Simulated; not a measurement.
Species: Bh. Configuration: [Rn] 5f14 6d5 7s2 (the NIST ground configuration).

All-electron calculation, Dirac Kohn-Sham, Slater X-alpha with alpha = 1.041, spin-unpolarised, spherical densities, finite nucleus; open shells fill j = l - 1/2 first; Fermi nuclear charge, rms radius 5.97 fm (estimated from 0.836 A^(1/3) + 0.57 fm). Program: a radial shooting solver on a logarithmic mesh with Libxc functionals.

Energy parts (hartree):
part                    energy
total              -42104.3027
kinetic             57287.2003
electron-nucleus  -113764.6310
Hartree             15331.8314
exchange             -958.7035

Orbitals (lengths in bohr, moments of r in powers of bohr; r(max) is where P^2 peaks):
orbital,occ.,eigenvalue (hartree),<r>,<r^2>,r(max),small-component weight
1s1/2,2,-6245.065,0.01068,0.0001647,0.005936,1.84e-01
2s1/2,2,-1245.361,0.04382,0.002354,0.03770,4.49e-02
2p1/2,2,-1212.467,0.03440,0.001542,0.02527,4.54e-02
2p3/2,4,-901.0118,0.04691,0.002688,0.03641,3.54e-02
3s1/2,2,-330.4345,0.1153,0.01540,0.1077,1.58e-02
3p1/2,2,-314.2280,0.1069,0.01351,0.09831,1.58e-02
3p3/2,4,-239.5053,0.1292,0.01944,0.1200,1.28e-02
3d3/2,4,-213.6130,0.1103,0.01428,0.09096,1.28e-02
3d5/2,6,-200.0710,0.1165,0.01581,0.09640,1.21e-02
4s1/2,2,-92.26533,0.2473,0.06928,0.2382,6.08e-03
4p1/2,2,-84.37763,0.2429,0.06744,0.2324,6.00e-03
4p3/2,4,-63.37338,0.2840,0.09169,0.2724,4.86e-03
4d3/2,4,-50.88627,0.2757,0.08756,0.2582,4.64e-03
4d5/2,6,-47.31239,0.2870,0.09463,0.2688,4.39e-03
4f5/2,6,-30.82802,0.2666,0.08215,0.2209,4.05e-03
4f7/2,8,-29.78786,0.2719,0.08530,0.2254,3.94e-03
5s1/2,2,-22.84260,0.4934,0.2726,0.4770,2.24e-03
5p1/2,2,-19.38632,0.5032,0.2847,0.4826,2.13e-03
5p3/2,4,-13.57498,0.5864,0.3860,0.5595,1.67e-03
5d3/2,4,-8.47731,0.6263,0.4449,0.5821,1.44e-03
5d5/2,6,-7.62725,0.6526,0.4829,0.6047,1.34e-03
5f5/2,6,-1.72718,0.7961,0.7449,0.6676,9.03e-04
5f7/2,8,-1.56554,0.8166,0.7847,0.6811,8.65e-04
6s1/2,2,-3.79933,1.040,1.206,0.9662,6.11e-04
6p1/2,2,-2.63477,1.124,1.418,1.024,5.21e-04
6p3/2,4,-1.55752,1.372,2.117,1.225,3.50e-04
6d3/2,4,-0.30175,1.950,4.454,1.544,1.70e-04
6d5/2,1,-0.23001,2.115,5.268,1.646,1.44e-04
7s1/2,2,-0.33028,2.735,8.442,2.356,8.37e-05

The highest occupied level is 6d5/2 at -6.259 eV. For comparison, the ionisation energy in NIST's Atomic Spectra Database is 7.7 eV (semi-empirical). In exact Kohn-Sham theory the highest level is minus the ionisation energy, but local and semilocal functionals leave it too shallow, through self-interaction and a potential that decays too fast; potentials with the right tail come closer.

Beside tabulated values, note that spin-unpolarised runs miss the spin-polarisation part of the exchange energy of open shells.

Timing: the run behind this needed 0.2 s of wall time on one thread (processor not recorded).
